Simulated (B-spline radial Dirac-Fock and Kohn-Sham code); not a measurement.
## Form factor and incoherent scattering function of Es²⁵⁺

System: the Es²⁵⁺ ion in the configuration [Xe] 4f14 5d6.

Model: Dirac-Fock orbitals of the configuration average with a finite nucleus. Program: a radial B-spline solver. f₀ is the Fourier transform of the spherical electron density, S the Waller-Hartree incoherent function, and s = sin θ/λ.

```
s (Å⁻¹)      f₀       S
      0  74.000   0.000
   0.05  73.813   0.155
    0.1  73.256   0.609
   0.15  72.347   1.338
    0.2  71.111   2.303
   0.25  69.585   3.456
    0.3  67.809   4.748
   0.35  65.830   6.132
    0.4  63.695   7.568
   0.45  61.452   9.023
    0.5  59.147  10.476
    0.6  54.510  13.326
    0.7  50.052  16.073
    0.8  45.941  18.715
    0.9  42.253  21.244
      1  38.992  23.639
    1.1  36.116  25.874
    1.2  33.565  27.934
    1.4  29.200  31.557
    1.6  25.550  34.669
    1.8  22.473  37.457
      2  19.933  40.033
    2.5  15.671  45.789
      3  13.331  50.616
    3.5  11.644  54.421
      4  10.080  57.311
      5   7.407  61.348
      6   5.773  64.132
```

f₀ starts at the number of electrons, 74, and has fallen to half at s ≈ 1.07 Å⁻¹. The sum of ⟨r²⟩ over the electrons is 10.20 bohr².

Values without a named source are computed, but for edge energies of neutral atoms, which are taken from tables.
